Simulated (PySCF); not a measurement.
C₅H₅, charge +1, singlet, at a GFN2-xTB geometry (a state made from the parent by changing its charge); PySCF with DF-HF/6-311+G(2d,p).

PySCF was given this input:
```python
from pyscf import gto, scf

mol = gto.Mole()
mol.atom = '''
    C     0.50074537    0.81819175   -0.32988210
    C    -0.70586189    1.17009358   -0.08873302
    C    -1.00965129   -0.27913191    0.33848979
    C     0.26297918   -1.10749204    0.19311027
    C     1.27133515   -0.33588026   -0.26240290
    H    -1.35970528    2.01262902   -0.11341136
    H    -1.34874892   -0.27046700    1.37881688
    H    -1.80242205   -0.67186881   -0.30541626
    H     0.29282264   -2.15544713    0.43482971
    H     2.30077447   -0.50953277   -0.49831117
'''
mol.basis = '6-311+g(2d,p)'
mol.charge = 1
mol.verbose = 4
mol.build()

mf = scf.RHF(mol)
mf = mf.density_fit(auxbasis='def2-universal-jkfit')
mf.kernel()
```

The log (banner, timings and long lists left out):

```
PySCF version 2.14.0

[INPUT] verbose = 4
[INPUT] num. atoms = 10
[INPUT] num. electrons = 34
[INPUT] charge = 1
[INPUT] spin (= nelec alpha-beta = 2S) = 0
[INPUT] symmetry False subgroup None
[INPUT] Mole.unit = angstrom
[INPUT] Symbol           X                Y                Z      unit          X                Y                Z       unit  Magmom
[INPUT]  1 C      0.500745370000   0.818191750000  -0.329882100000 AA    0.946271607444   1.546158324879  -0.623386822396 Bohr   0.0
[INPUT]  2 C     -0.705861890000   1.170093580000  -0.088733020000 AA   -1.333885653868   2.211156406312  -0.167681106006 Bohr   0.0
[INPUT]  3 C     -1.009651290000  -0.279131910000   0.338489790000 AA   -1.907964419414  -0.527482862527   0.639652999062 Bohr   0.0
[INPUT]  4 C      0.262979180000  -1.107492040000   0.193110270000 AA    0.496958626663  -2.092856640736   0.364925522141 Bohr   0.0
[INPUT]  5 C      1.271335150000  -0.335880260000  -0.262402900000 AA    2.402475246033  -0.634721702048  -0.495869615292 Bohr   0.0
[INPUT]  6 H     -1.359705280000   2.012629020000  -0.113411360000 AA   -2.569470589325   3.803317638152  -0.214316409814 Bohr   0.0
[INPUT]  7 H     -1.348748920000  -0.270467000000   1.378816880000 AA   -2.548766069603  -0.511108555733   2.605586279127 Bohr   0.0
[INPUT]  8 H     -1.802422050000  -0.671868810000  -0.305416260000 AA   -3.406084035377  -1.269648042537  -0.577153085389 Bohr   0.0
[INPUT]  9 H      0.292822640000  -2.155447130000   0.434829710000 AA    0.553354592672  -4.073204751680   0.821709062724 Bohr   0.0
[INPUT] 10 H      2.300774470000  -0.509532770000  -0.498311170000 AA    4.347833622691  -0.962877386791  -0.941671636112 Bohr   0.0

nuclear repulsion = 150.763284631797
number of shells = 75
number of NR pGTOs = 240
number of NR cGTOs = 165
basis = 6-311+g(2d,p)
ecp = {}

******** <class 'pyscf.df.df_jk.DFRHF'> ********
method = DFRHF
initial guess = minao
damping factor = 0
level_shift factor = 0
DIIS = <class 'pyscf.scf.diis.CDIIS'>
diis_start_cycle = 1
diis_space = 8
diis_damp = 0
SCF conv_tol = 1e-09
SCF conv_tol_grad = None
SCF max_cycles = 50
direct_scf = False
Set gradient conv threshold to 3.16228e-05
Initial guess from minao.
******** <class 'pyscf.df.df.DF'> ********
auxbasis = def2-universal-jkfit
init E= -193.718803892357
  HOMO = -0.211169604749827  LUMO = -0.0513844461489725  gap/eV = 4.34798
cycle= 1 E= -191.775507855439  delta_E= 1.94  |g|= 0.559  |ddm|=  2.9
  HOMO = -0.635740977691647  LUMO = -0.278632196055966  gap/eV = 9.71742
cycle= 2 E= -191.87474484665  delta_E= -0.0992  |g|= 0.246  |ddm|= 1.03
  HOMO = -0.562744346341141  LUMO = -0.172576419020878  gap/eV = 10.61701
cycle= 3 E= -191.890063539066  delta_E= -0.0153  |g|= 0.0651  |ddm|= 0.368
  HOMO = -0.561618756001998  LUMO = -0.173509679699723  gap/eV = 10.56099
cycle= 4 E= -191.891919129229  delta_E= -0.00186  |g|= 0.0241  |ddm|= 0.171
  HOMO = -0.563199653517621  LUMO = -0.172755846886663  gap/eV = 10.62452
cycle= 5 E= -191.892140188835  delta_E= -0.000221  |g|= 0.0087  |ddm|= 0.0296
  HOMO = -0.563319425989604  LUMO = -0.173089105889886  gap/eV = 10.61871
cycle= 6 E= -191.892204563597  delta_E= -6.44e-05  |g|= 0.00399  |ddm|= 0.0164
  HOMO = -0.563014393827487  LUMO = -0.172587863473456  gap/eV = 10.62405
cycle= 7 E= -191.892223142988  delta_E= -1.86e-05  |g|= 0.00132  |ddm|= 0.0124
  HOMO = -0.563044040252013  LUMO = -0.172504738222816  gap/eV = 10.62712
cycle= 8 E= -191.892224961441  delta_E= -1.82e-06  |g|= 0.000498  |ddm|= 0.00343
  HOMO = -0.563005274198861  LUMO = -0.172457338901506  gap/eV = 10.62735
cycle= 9 E= -191.892225272482  delta_E= -3.11e-07  |g|= 0.000238  |ddm|= 0.00128
  HOMO = -0.562993268006572  LUMO = -0.172463615047022  gap/eV = 10.62685
cycle= 10 E= -191.892225323339  delta_E= -5.09e-08  |g|= 8.45e-05  |ddm|= 0.000547
  HOMO = -0.563002969254374  LUMO = -0.172458222990031  gap/eV = 10.62726
cycle= 11 E= -191.892225330853  delta_E= -7.51e-09  |g|= 3.62e-05  |ddm|= 0.000224
  HOMO = -0.563001654725063  LUMO = -0.172459773895127  gap/eV = 10.62719
cycle= 12 E= -191.892225331821  delta_E= -9.67e-10  |g|= 9.82e-06  |ddm|= 0.000107
  HOMO = -0.563002557815651  LUMO = -0.172460902075823  gap/eV = 10.62718
Extra cycle  E= -191.892225331881  delta_E= -6.08e-11  |g|= 4.63e-06  |ddm|= 2.25e-05
converged SCF energy = -191.892225331881
```
